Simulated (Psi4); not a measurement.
C4H5, doublet (typed; the unrestricted solution is spin-contaminated), geometry from GFN2-xTB.

The Psi4 input:
```
memory 2 GB

molecule mol {
0 2
  C    -0.004878   -0.077144    0.263949
  C     0.198556   -0.718365   -0.916368
  C    -0.063830    0.736041   -0.991915
  C    -0.103072   -0.069384    1.602210
  H     0.400798   -1.598282   -1.472232
  H     0.748833    1.416627   -1.231052
  H    -1.023224    1.090278   -1.359183
  H     0.022160   -0.973491    2.172999
  H    -0.309221    0.837978    2.142213
}

set basis 6-311+g(2d,p)
set reference uhf

energy('scf')
print_variables()
```

Task: Predict the total energy from HF/6-311+G(2d,p) (Psi4 1.11).

Result: -154.3047 Eh

Task: What is the nuclear repulsion energy at this geometry?

Result: 102.5951 Eh

Task: Give the dipole moment at the level HF/6-311+G(2d,p).

Result: 0.24 D

The total energy and dipole moment belong to the state on which the SCF converged, which isn't shown to be the lowest. The nuclear repulsion energy depends only on the geometry.
